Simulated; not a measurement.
Species: Pu LII. Configuration: [Kr] 4d7.

Method: scalar-relativistic Kohn-Sham, SCAN, spin-polarised, spherical densities, finite nucleus; open shells are filled with parallel spins first (spin-orbit coupling, left out, can overturn this in heavy ions); meta-GGA in the generalised Kohn-Sham scheme; Fermi nuclear charge, rms radius 5.8948 fm; computed with a radial shooting solver on a logarithmic mesh with Libxc functionals.

Energy parts (Ry):
total: -55405.4474
kinetic: 66327.2791
electron-nucleus: -132318.4662
Hartree: 11356.7711
exchange-correlation: -771.0313

Orbitals (lengths in bohr, moments of r in powers of bohr):
orbital  occ.  eigenvalue (Ry)       <r^4>
1s up       1        -9178.641   1.748e-07
1s down     1        -9178.619   1.748e-07
2s up       1        -1886.816  0.00002361
2s down     1        -1886.575  0.00002362
2p up       3        -1589.445  0.00002195
2p down     3        -1589.194  0.00002195
3s up       1        -617.8167   0.0007977
3s down     1        -617.6450   0.0007966
3p up       3        -534.7929   0.0009511
3p down     3        -534.5939   0.0009488
3d up       5        -466.3151   0.0007222
3d down     5        -466.0149   0.0007208
4s up       1        -277.7490     0.01225
4s down     1        -276.7252     0.01228
4p up       3        -247.7876     0.01542
4p down     3        -246.7983     0.01549
4d up       5        -220.4668     0.01614
4d down     2        -219.4833     0.01621

The highest occupied level is 4d down at -2986.2 eV. For comparison, the ionisation energy in NIST's Atomic Spectra Database is 2997 eV (theoretical). In exact Kohn-Sham theory the highest level is minus the ionisation energy; the functional's error, spin-orbit coupling or QED terms that a run lacks, the filling of open shells and the uncertainty of a tabulated value can all part the two. The electron density at the nucleus is 8.019e+06 e/bohr^3 (large components only). The spin density at the nucleus is 13.22 e/bohr^3 (1s -20.74, 2s -36.99, 3s 30.14, 4s 40.80). The density falls to 0.001 e/bohr^3 at r = 0.85 bohr. Spin moment in Bohr magnetons: 3.

Time and hardware: the calculation behind this took 0.18 s (wall time) on one thread (processor not recorded).
